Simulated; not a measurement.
Input (RI-MP2/def2-TZVPPD):
A basis named .json is the Basis Set Exchange file of that set.

Input:
```yaml
crystal:
  periodic: [false, false, false]
  atoms:
    - {symbol: Zn, position_ang: [-0.00000000, -0.00000000, -0.74981373]}
    - {symbol: Cl, position_ang: [0.00000000, 0.00000000, 1.32320071]}
basis:
  gaussian:
    orbitals: def2-TZVPPD.json
    fitting: {mean_field: def2-universal-jkfit, correlation: def2-TZVPPD-RIFIT.json}
total_charge: 1
magnetization: {spin_polarized: false}
correlation: {method: mp2, electrons: outside_noble_gas}
```

End of the output:

```
integrals: 0.05 GiB planned
392 factors; integrals over basis functions are off by at most 1.4e0 eV
367 factors; integrals over basis functions are off by at most 1.7e2 eV
mean field: 0.26 GiB planned
mean field evaluation 1: about -60869.7413 eV, gradient 3.8e1 eV
mean field evaluation 2: about -60872.3340 eV, gradient 2.4e1 eV
mean field evaluation 4: about -60873.2818 eV, gradient 1.8e0 eV
mean field evaluation 8: about -60873.2877 eV, gradient 1.2e-6 eV
mean field -60873.28772313 eV, -2237.0520624288 hartree, gradient 1.2e-6 eV, S^2 0.000000; 0 other end points of the search recorded, 0 dependent functions left out
14 core orbitals not correlated
reference -60873.28772313 eV, -2237.0520624288 hartree; 9, 9 occupied and 95, 95 virtual orbitals, 367 factors
second order -17.71996373 eV of doubles, -0.00000000 eV of singles
Total energy: -60891.00768686 eV, -2237.7032590846 hartree
```
